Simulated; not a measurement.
Reaction (redistribution): `F[BH][GaH][F]` + `O/C=C/[SiH3]` → `[F][GaH][SiH3]` + `O/C=C/BF`

Program: an electronic-structure code. Geometries: PBE0-D4/def2-TZVP. ΔE: electronic, gas phase. CCSD(T)/CBS adds triple-zeta CCSD(T) − MP2 to the extrapolated MP2 energy (def2 sets, frozen cores). Double bonds are as drawn, so ΔE can hold a change between cis and trans. DFT in def2-TZVPP. B3LYP here is the variant with VWN-RPA as its local correlation; programs differ in this. For Ga outer-core shells are correlated without core-valence functions, which leaves a few kJ/mol of doubt a bond. Scalar relativity is left out up to krypton. One conformer a species, not always the lowest.

Is it downhill or uphill in electronic energy at CCSD(T)/CBS, and by how much? (Best estimate.)

The program gave: Downhill: ΔE = -85.5 kJ/mol.

What do these levels give: r2SCAN-D4, B3LYP-D4, r2SCAN0-D4, BHLYP-D4, ωB97X-V, BLYP, r2SCANh, LC-ωPBE, CCSD/def2-SVP, MP2/def2-TZVPP, SCS-MP2/def2-TZVPP, HF/CBS(def2)? (An estimate is asked.)

The program gave: r2SCAN-D4 -96.7, B3LYP-D4 -91.8, r2SCAN0-D4 -96.4, BHLYP-D4 -92.4, ωB97X-V -86.9, BLYP -92.7, r2SCANh -96.8, LC-ωPBE -86.9, CCSD/def2-SVP -94.9, MP2/def2-TZVPP -85.9, SCS-MP2/def2-TZVPP -82.8, HF/CBS(def2) -88.8 kJ/mol.

What do rigid-rotor, harmonic-oscillator terms from PBE0-D4/def2-TZVP frequencies (298.15 K, 1 bar) make of the CCSD(T)/CBS value? (Estimate.)

Computed: ΔZPE = +1.9 kJ/mol, ΔH = -83.7 kJ/mol, ΔS = 4 J/(mol·K), ΔG = -84.9 kJ/mol. Modes under 50 cm⁻¹ make the entropy rough.

Largest T1 diagnostic among the species: 0.015.

At CCSD(T), def2-SVP lies −10.0 kJ/mol from the extrapolated value and def2-TZVPP −0.9 kJ/mol. Leaving LDA and LC-ωPBE aside and taking each functional with its dispersion term where it has one, the values, not all of them listed here, spread over 12.5 kJ/mol, from B97M-V to ωB97X-V. LDA lies −5.4 kJ/mol from PBE without D4.

Wall times of runs on species here (6 to 10 atoms): PBE0-D4/def2-TZVPP single point (4 runs), 1.2 to 2.9 s each; LC-wPBE/def2-TZVPP single point (4 runs), 1.2 to 2.6 s each; B3LYP-D4/def2-TZVPP single point (4 runs), 1.9 to 3.8 s each; wB97X-V/def2-TZVPP single point (4 runs), 3.4 to 8.5 s each; PBE0-D4/def2-TZVP relaxation (4 runs), 9.5 to 43 s each; PBE0-D4/def2-TZVP vibrational analysis (4 runs), 50 s to 1.8 min each. They ran on 2 to 4 threads of various AMD EPYC and Arm Neoverse processors (where recorded). Some hosts were shared, and the program was a development build.
